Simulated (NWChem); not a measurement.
```csv
,SMILES,formula,geometry optimised at
A,C[O][Zn][OH],CH4O2Zn,PBE-D3(BJ)/def2-SVP
B,C[NH][In]([Cl])[Cl],CH4Cl2InN,PBE0/def2-SVP
C,[F][Au]<-[C-]#[N+]C,C2H3AuFN,PBE0/def2-SVP
D,[I][Be][SH],BeHSI,PBE0/def2-SVP
```

Problem. Rank by dipole moment, lowest first, as NWChem gives it at RPBE/def2-SVP; def2 core potentials past Kr. Flexible species stand in one conformer each, which need not be the lowest.

Solution. D (0.90 D), A (1.68 D), B (3.09 D), C (8.45 D)
